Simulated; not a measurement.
Reactions of CH₅BO₂ (`COBO`).

Isolated molecules relaxed with PBE0-D4/def2-TZVP; ΔE leaves out vibrations. CCSD(T)/CBS adds triple-zeta CCSD(T) − MP2 to the extrapolated MP2 energy (def2 sets, frozen cores). This one scheme is used for every species, atoms too. Open shells (•) are unrestricted, without spin–orbit coupling. One conformer a species, not always the lowest. Close contacts that the SMILES don't draw, and that count in the energies: O···B 1.66 Å in `BC(O)O`.

Task: Order these by ΔE at CCSD(T)/CBS, lowest first. (Estimate.)
A. `COBO` + `N=C[SiH3]` → `C/N=C\[SiH3]` + `OBO`
B. `COBO` → `[BH]O`• + `C[O]`•
C. `COBO` → `BOCO`
D. `COBO` → `CO[B]O`• + H•
E. `COBO` + H–F → `COBF` + H₂O
F. `COBO` + `FC([SiH3])[SiH2]S` → `OBC(F)[SiH3]` + `CO[SiH2]S`
G. `COBO` + H₂S → `OBS` + CH₃OH
H. `COBO` → `BC(O)O`

Result: A (-0.36 eV), E (-0.14 eV), F (+0.29 eV), G (+0.71 eV), C (+1.96 eV), H (+3.51 eV), D (+4.94 eV), B (+6.23 eV).

Largest T1 diagnostic: 0.019, for `C[O]`•.

Wall times of runs on species here: PBE0-D4/def2-TZVP vibrational analysis (14 runs), 0.8 s to 3.1 min each. They ran on 2 threads of various AMD EPYC, Arm Neoverse and Intel Xeon processors (where recorded), plus one NVIDIA H100 GPU for one of the runs. Some shared hosts and GPUs; development build.
